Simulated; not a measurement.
Born–Oppenheimer molecular dynamics of C$_{2}$H$_{6}$Si$_{2}$ (10 atoms, charge 0, multiplicity 1). It starts from a relaxed structure.

All numbers below come from RKS PBE/def2-SVP.

```
ensemble                      : NVE (velocity Verlet)
time step                     : 1 fs
steps asked                   : 150
starting velocities drawn for : 1000 K
seed                          : 913677
```

First frame:

```xyz
10
Properties=species:S:1:pos:R:3
C -1.943 1.169 -1.123
Si -0.289 1.269 -1.137
C 1.056 0.329 -0.198
Si 0.308 -1.041 0.901
H -2.904 1.535 -1.508
H 1.629 1.054 0.417
H 1.766 -0.107 -0.932
H -0.433 -2.025 0.046
H -0.615 -0.427 1.912
H 1.424 -1.756 1.622
```

**Question.** How far do the bonds stretch over the last three quarters of this one trajectory? (Pairs bonded in most of those frames.)

**Answer.** 
```tsv
bond	mean (Å)	spread (Å)	shortest	longest
C1–Si2	1.660	0.051	1.58	1.75
C1–H5	1.111	0.052	1.02	1.19
Si2–C3	1.891	0.041	1.81	1.95
C3–Si4	1.912	0.031	1.86	1.96
C3–H6	1.116	0.031	1.07	1.16
C3–H7	1.113	0.025	1.08	1.15
Si4–H8	1.504	0.019	1.47	1.54
Si4–H9	1.526	0.084	1.39	1.65
Si4–H10	1.527	0.075	1.40	1.64
```

Mean temperature of the second half: 486 K. The conserved energy stayed within 2.2 meV per atom of its start (net change 0.69 meV per atom), so the integration is sound. Over the second half the temperature averaged 0.49 of the 1000 K drawn at the start: a run that starts near a minimum puts about half its kinetic energy into the potential. A run of 0.15 ps of so small a system gives no equilibrium averages.

Time of the run: 5.8 min on 2 threads of Arm Neoverse N1, on a shared host, peak memory 0.12 GiB.
